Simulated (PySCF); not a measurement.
## Atomic charges by several schemes

Species: TaF5 (singlet state).
Cartesian coordinates in Å at the PBE0-D3(BJ)/def2-SVP level; atoms count from 1:
```
atom  x, y, z in Å
Ta1   -0.001    0.000    0.000
F2    -0.017   -0.005    1.880
F3     0.001    0.004   -1.880
F4     1.850    0.009    0.009
F5    -0.923    1.607    0.000
F6    -0.910   -1.615   -0.009
```

Density: PBE0/pcSseg-1 (def2-TZVP on Ta) (PySCF); schemes: Mulliken and ESP-fitted. Isolated species at its PBE0-D3(BJ)/def2-SVP geometry, gas phase. Atoms past krypton carry effective core potentials; spin–orbit coupling is left out.

Question: Give the atomic charges in each scheme.

Answer: In e:

```tsv
atom	environment	Mulliken	ESP-fitted
Ta1	tantalum bonded to 5 F	+1.722	+1.761
F2	fluorine bonded to Ta	-0.370	-0.392
F3	fluorine bonded to Ta	-0.370	-0.392
F4	fluorine bonded to Ta	-0.326	-0.325
F5	fluorine bonded to Ta	-0.328	-0.327
F6	fluorine bonded to Ta	-0.328	-0.326
```

Mean size of the charges over all atoms: ESP-fitted 0.587 e, Mulliken 0.574 e. Each set sums to the total charge, 0, to within 0.001 e. The ESP scheme is a least-squares fit of atom-centred charges to the potential on four shells outside the van der Waals surface, with the total charge fixed. The Mulliken scheme counts on each atom the diagonal of the density matrix times the overlap matrix over that atom's basis functions.

Lowest charge. All schemes agree: Mulliken F2 and F3 (-0.370); ESP-fitted F2 and F3 (-0.392).

Highest charge. All schemes agree: Mulliken Ta1 (+1.722); ESP-fitted Ta1 (+1.761).

Question: How many electrons does the Mulliken scheme count on F4?

Answer: Z − q = 9 − (-0.326) = 9.326.

Question: Sum the charges by element, for elements with more than one atom.

Answer: 
```
element  atoms  Mulliken  ESP-fitted
      F      5    -1.722      -1.761
```

Time and hardware: the PBE0/pcSseg-1 Ta:def2-TZVP NMR shielding run behind this (6 atoms in its input) took 9.8 s of wall time on one thread (processor not recorded).
